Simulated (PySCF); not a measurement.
Two species compared at the same levels of theory.

First species: C6H8OS2Si.
Atom-mapped SMILES: `[CH3:1][S:2][c:3]1[cH:4][s:5][c:6]([SiH2:7][CH:8]=[O:9])[cH:10]1` (hydrogens: H11, H12, H13 on C1; H14 on C4; H15, H16 on Si7; H17 on C8; H18 on C10)

Geometry (GFN2-xTB, Å), atoms numbered from 1 in this order:
```xyz
18
C6H8OS2Si angstrom
C     -3.900   -0.146   -0.361
S     -2.671   -1.293    0.321
C     -1.209   -0.320    0.295
C     -1.081    0.963   -0.141
S      0.537    1.528    0.012
C      1.064    0.010    0.682
Si     2.855   -0.251    1.174
C      3.873    0.363   -0.339
O      4.808   -0.222   -0.821
C      0.017   -0.856    0.765
H     -3.979    0.729    0.277
H     -3.623    0.131   -1.374
H     -4.842   -0.686   -0.369
H     -1.822    1.622   -0.546
H      3.101   -1.664    1.436
H      3.206    0.622    2.299
H      3.553    1.333   -0.784
H      0.102   -1.856    1.149
```

Second species: C₃H₇FO₃Si₂.
SMILES with atom numbers: `[O:1]=[C:2]([OH:3])[C@:4]1([F:5])[CH2:6][SiH2:7][O:8][SiH2:9]1` (hydrogens: H10 on O3; H11, H12 on C6; H13, H14 on Si7; H15, H16 on Si9)

Levels: PBE0/pcSseg-1 for HOMO energy, LUMO energy and HOMO–LUMO gap. Geometries: GFN2-xTB. All species are isolated and taken at one optimised geometry, non-relativistic unless stated. Electronic properties by PySCF.

Dipoles, sizes and rotational constants follow the conformer. The torsions of the flexible species, by atom-mapped SMILES:
- `[CH3:1][S:2][c:3]1[cH:4][s:5][c:6]([SiH2:7][CH:8]=[O:9])[cH:10]1`: C1–S2–C3–C4 0°, S5–C6–Si7–C8 -48°, C6–Si7–C8–O9 -135°

The conformers of `O=C(O)[C@]1(F)C[SiH2]O[SiH2]1` aren't listed.

```csv
property,column X,column Y
HOMO energy,-8.02 eV,-6.28 eV
LUMO energy,-0.55 eV,-1.52 eV
HOMO–LUMO gap,7.47 eV,4.76 eV
```

**Question.** Which column belongs to which species?

**Answer.** Column X is the second species and column Y the first. The first has 18 atoms and 98 electrons, the second 16 and 86.

**Question.** How does each property change from the first species to the second?

**Answer.** HOMO energy -1.74 eV; LUMO energy +0.97 eV; HOMO–LUMO gap +2.71 eV.

Run times: of two timed runs behind this (PBE0/pcSseg-1 NMR shielding; inputs of 16 to 18 atoms), the shorter took 51 s of wall time and the longer 58 s, on one thread of Arm Neoverse V1 or Arm Neoverse V2. The hosts were shared with other jobs.
